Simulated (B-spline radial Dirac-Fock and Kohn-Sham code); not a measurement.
**Atomic radon: differential elastic cross section for positrons at 14.9 keV**

These are calculated numbers from a radial atomic solver; the model is relativistic (Dirac) partial waves in the static field of the Dirac-Fock atom, without polarisation or absorption potentials.

```tsv
θ (°)	dσ/dΩ (a₀²/sr)
5	18.2
10	2.34
15	0.688
20	0.281
25	0.142
30	0.0818
35	0.0507
40	0.0332
45	0.0227
50	0.0161
55	0.0118
60	0.00895
65	0.00693
70	0.00549
75	0.00444
80	0.00365
85	0.00306
90	0.00260
95	0.00223
100	0.00194
105	0.00171
110	0.00153
115	0.00137
120	0.00125
125	0.00114
130	0.00106
135	0.000984
140	0.000924
145	0.000875
150	0.000835
155	0.000803
160	0.000778
165	0.000759
170	0.000746
175	0.000738
```

The total elastic cross section is 2.80 a₀², the first transport cross section 0.0562 a₀² and the second, weighted with (3/2) sin²θ, 0.123 a₀². The mean deflection is ⟨1 − cos θ⟩ = 0.0200, and 0.31 % of the collisions scatter beyond 90°.
